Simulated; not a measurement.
Final energies of NiS in kcal/mol relative to the state "triplet", each level at its own relaxed geometry (unnamed code in def2-TZVP; open shells unrestricted; singlets unrestricted at PBE, unrestricted at r2SCAN, unrestricted at B3LYP (VWN5), unrestricted at PBE0). These are local relaxations, not a global search.

A dagger marks a broken-symmetry M_S = 0 solution, which mixes the singlet with higher spin states; where it is the zero, the whole column rests on it.

The multiplicity alone is fixed; the levels may sit in different spatial states of the open shells.

The structure taken as zero, at PBE0/def2-TZVP:

```xyz
2

Ni    -0.0136    -0.0182    -0.9782
S      0.0136     0.0182     0.9782
```
Charge 0, spin multiplicity 3.

```tsv
state	ends at PBE0 as	PBE	r2SCAN	B3LYP (VWN5)	PBE0
triplet	bonds of the start (C∞v)	0.0	0.0	0.0	0.0
singlet	bonds of the start (C∞v)	6.0†	7.4†	6.4†	5.6†
quintet	bonds of the start (C∞v)	45.4	36.4	37.3	33.8
```

singlet at PBE0: With <S²> = 1.01, this M_S = 0 solution mixes singlet and triplet and is not a pure singlet.
